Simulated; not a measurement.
`[CH3][GeH2][CH2]Cl` + `O[Si](O)([SiH3])Br` → `CO[Si](O)([SiH3])Br` + `Cl[CH2][GeH3]`  (substitution at a C–Ge bond)

Computed with an electronic-structure code on PBE0-D4/def2-TZVP structures; ΔE is electronic, products minus reactants. CBS: MP2 limit from def2 TZ/QZ plus the TZ coupled-cluster correction, frozen cores. DFT in def2-TZVPP. For Br, Ge outer-core shells are correlated without core-valence functions, which leaves a few kJ/mol of doubt a bond. Scalar relativity is left out up to krypton. Each species was taken in one conformer, which may not be the lowest.

```csv
level,ΔE (eV)
PBE-D4,0.87
PBE0-D4,0.88
PBE,0.88
HF/def2-TZVPP,0.77
MP2/def2-TZVPP,0.99
CCSD/def2-TZVPP,0.90
MP2/def2-QZVPP,0.99
HF/CBS(def2),0.76
```

**Question.** What does CCSD(T)/CBS give? (An estimate is asked.)

**Answer.** Computed: +0.92 eV. The listed levels differ from it by -0.05, -0.04, -0.04, -0.15, 0.07, -0.02, 0.07, -0.16 eV.

Largest T1 diagnostic among the species: 0.011.

In def2-TZVPP, CCSD(T) changes the Hartree–Fock value by +0.13 eV (the triples alone add +0.01 eV) and MP2 changes it by +0.21 eV.

CCSD(T)/CBS has its own doubt, a few kJ/mol and more with outer-core shells, so smaller differences from it don't rank the levels.

Wall times of runs on species here: PBE0-D4/def2-TZVP vibrational analysis (2 runs), 99 s to 1.9 min each. They ran on 2 to 4 threads of Arm Neoverse V1 or Intel Xeon 6975P-C. Shared hosts; development build.
